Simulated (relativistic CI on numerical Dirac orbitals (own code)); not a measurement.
## Radial parameters of Lv XLIX

Calculated at this level of theory: Dirac-Coulomb-Breit CI, KLI orbitals optimised for each configuration, a model potential for QED, unscaled Slater integrals (own radial code, finite nucleus).

Slater integrals F^k, G^k are unscaled and averaged over j, outside the closed core [Kr] 4d10 4f14; ζ comes from projecting the Hamiltonian with its Breit term on Σ l·s of the shell.

- 5s2 5p5 5d: ζ(5p) = 1.7961e+06, F^2(5p,5d) = 219830, G^1(5p,5d) = 266090, G^3(5p,5d) = 170890, ζ(5d) = 170250 cm⁻¹; <r>(5p) = 0.4423, <r^2>(5p) = 0.2203, <r>(5d) = 0.4771, <r^2>(5d) = 0.2567 (bohr units).
- 5s2 5p5 5f: ζ(5p) = 1.7977e+06, F^2(5p,5f) = 213990, G^2(5p,5f) = 197070, G^4(5p,5f) = 139090, ζ(5f) = 33647 cm⁻¹; <r>(5p) = 0.4424, <r^2>(5p) = 0.2204, <r>(5f) = 0.4887, <r^2>(5f) = 0.2712 (bohr units).
- 5s 5p6 5d: G^2(5s,5d) = 192160, ζ(5d) = 169960 cm⁻¹; <r>(5s) = 0.3988, <r^2>(5s) = 0.1779, <r>(5d) = 0.477, <r^2>(5d) = 0.2566 (bohr units).

Averages of the first 10 configurations, taken without configuration mixing, which lowers the lowest level and can move excited configurations by several eV; other configurations of the list can lie among them:

```tsv
Configuration	Parity	States	Average energy above the lowest level (eV)
5s2 5p6	even	1	0.1
5s2 5p5 5d	odd	60	326.0
5s2 5p5 5f	even	84	587.6
5s 5p6 5d	even	20	681.6
5s2 5p5 5g	odd	108	819.6
5s 5p6 5f	odd	28	943.7
5s2 5p5 6s	odd	12	689.4
5s 5p6 5g	even	36	1175.7
5p6 5d2	even	45	1368.1
5p5 5d3	odd	720	1692.1
```

Timing: the calculation behind this took 2.2 s on one thread of Arm Neoverse N1. The host was shared with other jobs, which can slow a run.
